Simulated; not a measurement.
Values are calculated unless marked as measured or tabulated.
All-electron atom: Cf+ in [Hg] 5f10 6p5 7s1 7p1 (not the ground configuration).

Level of theory: Dirac Kohn-Sham, PBE, spin-unpolarised, spherical densities, finite nucleus; open shells fill j = l - 1/2 first; Fermi nuclear charge, rms radius 5.84 fm (estimated from 0.836 A^(1/3) + 0.57 fm) (a radial shooting solver on a logarithmic mesh with Libxc functionals).

Energy parts (hartree):
total: -33074.5541
kinetic: 41980.6925
electron-nucleus: -86706.6270
Hartree: 12190.2765
exchange-correlation: -538.8961

Orbitals (lengths in bohr, moments of r in powers of bohr):
| orbital | occ. | eigenvalue (hartree) | <r^4> |
|---|---|---|---|
| 1s1/2 | 2 | -4965.500 | 1.392e-07 |
| 2s1/2 | 2 | -950.6888 | 0.00001824 |
| 2p1/2 | 2 | -920.0720 | 0.00001018 |
| 2p3/2 | 4 | -726.5552 | 0.00002157 |
| 3s1/2 | 2 | -245.0262 | 0.0006474 |
| 3p1/2 | 2 | -230.7456 | 0.0005408 |
| 3p3/2 | 4 | -185.4223 | 0.0009324 |
| 3d3/2 | 4 | -162.8146 | 0.0005801 |
| 3d5/2 | 6 | -153.9716 | 0.0006749 |
| 4s1/2 | 2 | -64.93428 | 0.01272 |
| 4p1/2 | 2 | -58.31016 | 0.01271 |
| 4p3/2 | 4 | -46.12196 | 0.02064 |
| 4d3/2 | 4 | -35.61003 | 0.02086 |
| 4d5/2 | 6 | -33.42215 | 0.02373 |
| 4f5/2 | 6 | -19.57324 | 0.02275 |
| 4f7/2 | 8 | -18.97370 | 0.02419 |
| 5s1/2 | 2 | -15.07839 | 0.2125 |
| 5p1/2 | 2 | -12.37458 | 0.2472 |
| 5p3/2 | 4 | -9.28194 | 0.4072 |
| 5d3/2 | 4 | -5.31425 | 0.6431 |
| 5d5/2 | 6 | -4.85516 | 0.7454 |
| 5f5/2 | 6 | -0.59254 | 5.771 |
| 5f7/2 | 4 | -0.53193 | 6.874 |
| 6s1/2 | 2 | -2.46959 | 5.149 |
| 6p1/2 | 2 | -1.66820 | 8.245 |
| 6p3/2 | 3 | -1.17888 | 16.15 |
| 6d3/2 | 0 | -0.35429 | 113.0 |
| 6d5/2 | 0 | -0.32540 | 142.1 |
| 7s1/2 | 1 | -0.41603 | 242.1 |
| 7p1/2 | 1 | -0.27247 | 541.7 |
| 7p3/2 | 0 | -0.22334 | 932.4 |

The highest occupied level is 7p1/2 at -7.414 eV. The configuration is held as typed, so some empty levels lie below it. The electron density at the nucleus is 1.028e+07 e/bohr^3.

Run time: the run behind this took 0.23 s of wall time on one thread (processor not recorded).
